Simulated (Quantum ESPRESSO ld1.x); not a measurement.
Input file for ld1.x (Quantum ESPRESSO 7.5):

```
 &input
    zed=91.0,
    iswitch=1,
    rel=1,
    dft='PBE',
    config='[Ne] 3s2 3p3',
    prefix='ld1',
    max_out_wfc=37,
    file_charge='ld1.rho',
 /
```

Command: `OMP_NUM_THREADS=1 ld1.x < ld1.in > ld1.out`

Standard output:

```
     Program LD1 v.7.5 starts

     --------------------------- All-electron run ----------------------------

     scalar relativistic calculation

     atomic number is 91.00
     dft =PBE   lsd =0 sic =0 latt =0  beta=0.20 tr2=1.0E-14
     Exchange-correlation= PBE
                           (   1   4   3   4   0   0   0)
     mesh =2141 r(mesh) = 100.39782 a.u. xmin = -8.00 dx = 0.00800
     1 Ry =  13.60569312 eV, c = 137.03599908

     n l     nl                  e(Ry)          e(Ha)          e(eV)
     1 0     1S 1( 2.00)     -8826.4488     -4413.2244   -120089.9537
     2 0     2S 1( 2.00)     -2044.1515     -1022.0758    -27812.0982
     2 1     2P 1( 6.00)     -1788.3521      -894.1760    -24331.7697
     3 0     3S 1( 2.00)      -819.6059      -409.8030    -11151.3069
     3 1     3P 1( 3.00)      -745.8824      -372.9412    -10148.2466

     final scf error:  4.7E-15 reached in  21 iterations

     Etot =  -39333.025400 Ry,  -19666.512700 Ha, -535153.073187 eV

     Ekin =   48274.224609 Ry,   24137.112304 Ha,  656804.285777 eV
     Encl =  -90293.621873 Ry,  -45146.810937 Ha,-1228507.310170 eV
     Eh   =    3108.189757 Ry,    1554.094878 Ha,   42289.075995 eV
     Exc  =    -421.817892 Ry,    -210.908946 Ha,   -5739.124789 eV

     normalization and overlap integrals

     s(1S/1S) =  1.000000  <r> =   0.0139  <r2> =    0.0003  r(max) =   0.0082
     s(1S/2S) = -0.053218
     s(1S/3S) = -0.024809
     s(2S/2S) =  1.000000  <r> =   0.0577  <r2> =    0.0040  r(max) =   0.0487
     s(2S/3S) = -0.016432
     s(2P/2P) =  1.000000  <r> =   0.0534  <r2> =    0.0035  r(max) =   0.0415
     s(2P/3P) = -0.012536
     s(3S/3S) =  1.000000  <r> =   0.1406  <r2> =    0.0226  r(max) =   0.1333
     s(3P/3P) =  1.000000  <r> =   0.1416  <r2> =    0.0232  r(max) =   0.1333

     ------------------------ End of All-electron run ------------------------
```

Run on one thread of a shared host, so times are rough (Intel(R) Xeon(R) Processor @ 2.60GHz): 0.56 s of CPU time, 0.59 s wall, 21 iterations on 2141 mesh points.
